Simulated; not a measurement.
A set of 12 reactions (ligand exchange), with CCSD(T)/CBS values in kJ/mol:

| reaction | ΔE |
| --- | --- |
| `[F][SnH]([SH])[Cl]` + `OC(F)(F)F` → `[F][SnH]([Cl])[O]C(F)(F)F` + H₂S | 33.5 |
| `C[O][AlH2]` + `O[Si](O)(O)O` → `O[Si](O)(O)[O][AlH2]` + CH₃OH | -24.9 |
| `C=[C](Cl)[AlH][SiH3]` + NH₃ → `[NH2][AlH][SiH3]` + `C=CCl` | -82.4 |
| `[OH][GeH2][C]#C[SiH3]` + `[OH][Cd][O][SiH3]` → `[SiH3][O][Cd][O][SiH3]` + `C#[C][GeH2][OH]` | -64.1 |
| `O[Si@H](Cl)C[Si@H](O)Cl` + `[SH][GeH2][Cl]` → `O[SiH](Cl)[S][GeH2][Cl]` + `C[SiH](O)Cl` | -50.3 |
| `C=[N][GaH][CH3]` + NH₃ → `[CH3][GaH][NH2]` + `C=N` | -25.4 |
| `C[SiH2][GeH3]` + `CC=N` → `C/C=[N]\[GeH3]` + `C[SiH3]` | 25.2 |
| `[NH2][Al]([NH2])[F]` + HCl → `[NH2][Al]([NH2])[Cl]` + H–F | 17.3 |
| `C[SiH2][GeH2][F]` + `BNC` → `BN(C)[SiH2]C` + `[F][GeH3]` | -26.3 |
| `[OH][GeH2][C]#C[SiH3]` + `NCS` → `[SiH3]NCS` + `C#[C][GeH2][OH]` | -9.0 |
| `CO[Si](F)(Cl)Cl` + H₂S → `CO[Si](F)(S)Cl` + HCl | 36.5 |
| `BBBr` + HBr → `BrBBr` + BH₃ | -81.3 |

Calculated with an electronic-structure code (gas phase, PBE0-D4/def2-TZVP geometries, no zero-point term in ΔE). CCSD(T)/CBS adds triple-zeta CCSD(T) − MP2 to the extrapolated MP2 energy (def2 sets, frozen cores). This one scheme is used for every species. Functionals use def2-TZVPP. B3LYP here is the variant with VWN-RPA as its local correlation; programs differ in this. def2 core potentials past Kr. For Br, Cd, Ga, Ge, Sn outer-core shells are correlated without core-valence functions, which leaves a few kJ/mol of doubt a bond. Scalar relativity is left out up to krypton. Each species was taken in one conformer, which may not be the lowest.

(1) Give the mean, mean absolute and largest difference (level minus CCSD(T)/CBS, kJ/mol) for: PBE-D4, r2SCAN-D4, PBE0-D4, ωB97X-V, ωB97M-V, B3LYP, HF/def2-TZVPP, MP2/def2-TZVPP, CCSD(T)/def2-TZVPP, HF/def2-QZVPP, MP2/def2-QZVPP, SCS-MP2/def2-QZVPP, MP2/CBS(def2), CCSD/CBS(def2). (An estimate is asked.)

The largest T1 diagnostic in the set is 0.016, for `[OH][Cd][O][SiH3]` (customary mark 0.02).

CCSD(T)/CBS is a level of theory with its own doubt, and the functionals carry their triple-zeta basis error, so these figures describe this set and don't rank the functionals.

Results:

(1) Computed: 
```csv
level,mean,mean absolute,largest
PBE-D4,6.9,8.1,19.2
r2SCAN-D4,3.3,3.9,7.6
PBE0-D4,4.7,6.0,13.2
ωB97X-V,0.8,2.3,5.7
ωB97M-V,0.8,1.8,3.2
B3LYP,4.1,5.6,11.7
HF/def2-TZVPP,-3.0,6.1,-21.6
MP2/def2-TZVPP,-2.0,3.5,-11.3
CCSD(T)/def2-TZVPP,0.1,1.7,4.6
HF/def2-QZVPP,-3.4,6.8,-22.4
MP2/def2-QZVPP,-2.2,3.4,-11.2
SCS-MP2/def2-QZVPP,-2.6,3.6,-9.7
MP2/CBS(def2),-2.1,3.6,-11.5
CCSD/CBS(def2),-0.2,1.4,-3.6
```

Wall-clock times of runs on species here (2 to 15 atoms): PBE-D4/def2-TZVPP single point (43 runs), 0.2 to 6.5 s each on 2 to 4 threads, plus one NVIDIA H100 GPU for 5 of the runs; B97M-V/def2-TZVPP single point (34 runs), 0.45 to 13 s each on 2 to 4 threads, plus one NVIDIA H100 GPU for one of the runs; MP2/def2-QZVPP single point (31 runs), 3.2 to 64 s each on 2 to 4 threads, plus one NVIDIA H100 GPU for 5 of the runs; PBE0-D4/def2-TZVP vibrational analysis (34 runs), 1.2 s to 6 min each on 2 to 4 threads, plus one NVIDIA H100 GPU for one of the runs. They ran on various AMD EPYC, Arm Neoverse and Intel Xeon processors (where recorded). Some hosts and some GPUs were shared, and the program was a development build.
